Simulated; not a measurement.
The numbers below are computed, except where a source is named.
Rg, 111 electrons, occupied as [Rn] 5f14 6d10 7s1 (a chosen configuration; the ground configuration is not known). Level of theory: scalar-relativistic Kohn-Sham, BLYP, spin-polarised, spherical densities, finite nucleus; open shells are filled with parallel spins first (spin-orbit coupling, left out, can overturn this in heavy ions); Fermi nuclear charge, rms radius 6.05 fm (estimated from 0.836 A^(1/3) + 0.57 fm) (a radial shooting solver on a logarithmic mesh with Libxc functionals).

Normalised radial functions P(r) = r R(r), r in bohr:

| r | 5f down | 7s down |
|---|---|---|
| 0.000616 | 0.0000 | 0.0377 |
| 0.0009876 | 0.0000 | 0.0473 |
| 0.001571 | 0.0000 | 0.0566 |
| 0.002518 | 0.0000 | 0.0631 |
| 0.004037 | 0.0000 | 0.0612 |
| 0.006421 | 0.0001 | 0.0431 |
| 0.01029 | 0.0006 | 0.0006 |
| 0.01637 | 0.0031 | -0.0577 |
| 0.02625 | 0.0147 | -0.0897 |
| 0.04208 | 0.0616 | -0.0214 |
| 0.06692 | 0.2063 | 0.1093 |
| 0.1073 | 0.5121 | 0.0495 |
| 0.172 | 0.7451 | -0.1662 |
| 0.2736 | 0.2533 | 0.0605 |
| 0.4386 | -0.9066 | 0.1734 |
| 0.6975 | -1.2727 | -0.3167 |
| 1.118 | -0.6459 | -0.0103 |
| 1.793 | -0.1386 | 0.6511 |
| 2.851 | -0.0117 | 0.6032 |
| 4.571 | -0.0002 | 0.2309 |
| 7.27 | 0.0000 | 0.0350 |

5f down: eigenvalue -62.903 eV, 1 radial node at r = 0.306 bohr, <r> = 0.730 bohr, 90 % of the charge inside 1.10 bohr. 7s down (empty): eigenvalue -7.987 eV, 6 radial nodes at r = 0.0104, 0.0454, 0.118, 0.255, 0.519, 1.13 bohr, <r> = 2.60 bohr, 90 % of the charge inside 3.86 bohr.

Cost: the run behind this took 0.39 s of wall time on one thread (processor not recorded).
